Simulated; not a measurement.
Two isomers of C2H5IOSi: A = `IC1C[SiH2]O1`, B = `C=C[SiH](O)I`.

Isolated molecules relaxed with PBE0-D4/def2-TZVP; ΔE leaves out vibrations. CBS: MP2 limit from def2 TZ/QZ plus the TZ coupled-cluster correction, frozen cores. DFT in def2-TZVPP. B3LYP here is the variant with VWN-RPA as its local correlation; programs differ in this. Elements past krypton have def2 core potentials. For I outer-core shells are correlated without core-valence functions, which leaves a few kJ/mol of doubt a bond. Each species was taken in one conformer, which may not be the lowest.

A:

Z-matrix (Å, degrees):
```
C
C 1 1.540
Si 1 2.262 2 55.2
I 1 2.185 2 112.7 3 116.2
O 1 1.405 2 103.1 3 -3.6
H 1 1.088 2 116.2 3 -125.5
H 2 1.091 1 112.2 3 115.5
H 2 1.086 1 115.3 3 -118.2
H 3 1.483 1 123.5 2 97.6
H 3 1.484 1 126.3 2 -94.6
```

B:

```xyz
10

C    -1.4993   -0.7917    0.0597
C    -0.4859   -0.4644   -0.7378
Si    1.0924    0.2332   -0.0779
O     1.0134    0.5272    1.5305
I     1.5359    2.3157   -1.3048
H    -2.4281   -1.2022   -0.3256
H    -1.4387   -0.6657    1.1369
H    -0.5885   -0.6091   -1.8115
H     2.2533   -0.6557   -0.2892
H     0.5455    1.3126    1.8197
```

Which is lower in electronic energy at CCSD(T)/CBS, and by how much? (An estimate is asked.)

Computed: B, by 42.8 kcal/mol.

Give E(B) − E(A) in kcal/mol with CCSD/def2-TZVPP, r2SCAN-D4, ωB97M-V, B2PLYP, B3LYP-D4, HF/def2-TZVPP, PBE0-D4. (Best estimate.)

The program gave: CCSD/def2-TZVPP -42.4, r2SCAN-D4 -40.9, ωB97M-V -41.7, B2PLYP -42.9, B3LYP-D4 -42.8, HF/def2-TZVPP -49.2, PBE0-D4 -39.4. None reverses the order clearly.

Largest T1 diagnostic: 0.011.

In def2-TZVPP, CCSD(T) changes the Hartree–Fock value by +7.8 kcal/mol (the triples alone add +1.0 kcal/mol) and MP2 changes it by +7.8 kcal/mol. From PBE to PBE0 (25 % exact exchange), in def2-TZVPP and without D4, E(B) − E(A) moves by −1.2 kcal/mol.

Wall times of runs on species here (10 atoms): PBE0-D4/def2-TZVPP single point (2 runs), 3 to 4 s each; r2SCAN-D4/def2-TZVPP single point (2 runs), 4.2 to 5.5 s each; B97M-V/def2-TZVPP single point, 8.5 s; wB97M-V/def2-TZVPP single point (2 runs), 11 to 15 s each; PBE0-D4/def2-TZVP vibrational analysis, 2.5 min; CCSD(T)/def2-TZVPP single point (2 runs), 4.1 to 5.3 min each. They ran on 4 threads of Arm Neoverse V2. The hosts were shared, and the program was a development build.
